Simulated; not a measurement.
`CO[SiH2]CO` + HCl → `CO[SiH2]Cl` + CH₃OH  (ligand exchange at the Si–C bond)

Isolated molecules relaxed with PBE0-D4/def2-TZVP; ΔE leaves out vibrations. CBS: MP2 limit from def2 TZ/QZ plus the TZ coupled-cluster correction, frozen cores. This one scheme is used for every species. Functionals use def2-TZVPP. Each species was taken in one conformer, which may not be the lowest.

`CO[SiH2]CO`:

Z-matrix (Å, degrees):
```
C
O 1 1.410
H 1 1.097 2 111.8
H 1 1.091 2 108.3 3 -119.3
H 1 1.096 2 111.4 3 121.4
Si 2 1.651 1 122.6 3 -65.8
C 6 1.882 2 108.0 1 74.6
H 6 1.481 2 105.5 1 -166.4
H 6 1.493 2 110.5 1 -46.1
O 7 1.422 6 111.2 2 51.1
H 7 1.101 6 110.9 2 -73.2
H 7 1.095 6 110.1 2 169.6
H 10 0.962 7 108.4 6 -41.4
```

HCl:

Z-matrix (Å, degrees):
```
Cl
H 1 1.279
```

`CO[SiH2]Cl`:

```xyz
9

C     0.828    0.872   -0.681
O    -0.073   -0.211   -0.779
Si   -0.904   -0.830    0.473
Cl    0.368   -1.606    1.892
H     1.107    1.172   -1.692
H     1.731    0.580   -0.137
H     0.372    1.729   -0.173
H    -1.734   -1.923   -0.066
H    -1.695    0.217    1.163
```

CH₃OH:

Cartesian coordinates in Å:
```
C 0.328 -0.118 0.075
O -0.683 0.514 -0.677
H 1.249 -0.046 -0.504
H 0.117 -1.181 0.249
H 0.495 0.369 1.043
H -1.505 0.462 -0.186
```

```tsv
level	ΔE (kcal/mol)
PBE-D4	-28.3
B97M-V	-30.6
PBE-QIDH	-30.9
PBE	-29.0
```

Problem. What does CCSD(T)/CBS give? (Best estimate.)

Solution. Computed: -30.2 kcal/mol. The listed levels differ from it by 1.9, -0.4, -0.7, 1.2 kcal/mol.

Largest T1 diagnostic among the species: 0.011.

At CCSD(T), def2-SVP lies +1.4 kcal/mol from the extrapolated value and def2-TZVPP +0.9 kcal/mol. From r2SCAN to r2SCAN0 (25 % exact exchange), in def2-TZVPP and without D4, ΔE moves by −0.7 kcal/mol. In def2-TZVPP, CCSD(T) changes the Hartree–Fock value by +5.1 kcal/mol (the triples alone add +0.5 kcal/mol) and MP2 changes it by +3.6 kcal/mol.

CCSD(T)/CBS has its own doubt, a few kJ/mol and more with outer-core shells, so smaller differences from it don't rank the levels.

Wall times of runs on species here (2 to 13 atoms): CCSD(T)/def2-SVP single point (4 runs), 0.1 to 6 s each; PBE-D4/def2-TZVPP single point (4 runs), 0.25 to 2.8 s each; PBE0-D4/def2-TZVPP single point (4 runs), 0.2 to 5.5 s each; PBE0-D4/def2-TZVP relaxation (4 runs), 0.65 to 55 s each; CCSD(T)/def2-TZVPP single point (4 runs), 0.25 s to 3.2 min each; PBE0-D4/def2-TZVP vibrational analysis (4 runs), 1.5 s to 2.6 min each. They ran on 2 to 4 threads of Arm Neoverse V2 (where recorded). Some hosts were shared, so the times are rough. The program was a development build.
